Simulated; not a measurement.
Values are calculated unless marked as measured or tabulated.
Fl I, 114 electrons, occupied as [Rn] 5f14 6d9.75 7s2 7p2.25 (fractional occupations, a model configuration). Code: a radial shooting solver on a logarithmic mesh with Libxc functionals. Model: scalar-relativistic Kohn-Sham, PW91, spin-polarised, spherical densities, finite nucleus; open shells are filled with parallel spins first (spin-orbit coupling, left out, can overturn this in heavy ions); Fermi nuclear charge, rms radius 6.1 fm (estimated from 0.836 A^(1/3) + 0.57 fm).

Local quantities along the radius. ELF = 1/(1 + alpha^2) is the electron localisation function; alpha = (tau - tau_W)/tau_unif compares the Pauli kinetic energy density with that of the uniform gas (summed over spins). tau is taken from the large components.

r (bohr),ELF,alpha
0.0007172,1.000,0.01327
0.0008416,1.000,0.01513
0.0009876,1.000,0.01743
0.001159,1.000,0.02033
0.00136,0.999,0.02401
0.001609,0.999,0.02908
0.001888,0.999,0.03550
0.002216,0.998,0.04422
0.0026,0.997,0.05631
0.003051,0.995,0.07353
0.003581,0.990,0.09875
0.004236,0.981,0.1391
0.004971,0.962,0.1989
0.005833,0.921,0.2930
0.006845,0.837,0.4405
0.008033,0.695,0.6627
0.009502,0.512,0.9761
0.01115,0.381,1.276
0.01309,0.333,1.416
0.01536,0.373,1.296
0.01802,0.489,1.022
0.02132,0.635,0.7573
0.02502,0.730,0.6080
0.02936,0.757,0.5671
0.03445,0.707,0.6440
0.04043,0.568,0.8718
0.04782,0.398,1.231
0.05612,0.351,1.361
0.06586,0.456,1.093
0.07729,0.619,0.7849
0.0907,0.694,0.6639
0.1064,0.631,0.7650
0.1259,0.433,1.143
0.1478,0.341,1.389
0.1734,0.475,1.051
0.2035,0.658,0.7215
0.2388,0.696,0.6617
0.2825,0.544,0.9154
0.3315,0.320,1.459
0.389,0.351,1.359
0.4565,0.577,0.8566
0.5357,0.650,0.7344
0.6337,0.569,0.8710
0.7436,0.461,1.082
0.8727,0.440,1.128
1.024,0.506,0.9890
1.202,0.558,0.8908
1.422,0.548,0.9078
1.668,0.508,0.9841
1.958,0.470,1.063
2.297,0.445,1.117
2.696,0.441,1.126
3.164,0.463,1.076
3.743,0.492,1.016
4.392,0.477,1.047
5.154,0.388,1.255
6.048,0.241,1.773
7.098,0.106,2.906
8.396,0.030,5.672
9.853,0.006,13.38
11.56,0.001,41.37

On this mesh the ELF has minima near r = 0.013, 0.056, 0.15, 0.33, 0.87, 2.7 bohr, which separate the shells, and maxima near 0.029 (0.76), 0.091 (0.69), 0.24 (0.70), 0.54 (0.65), 1.2 (0.56), 3.7 (0.49).

Run time: the run behind this needed 0.53 s of wall time on one thread (processor not recorded).
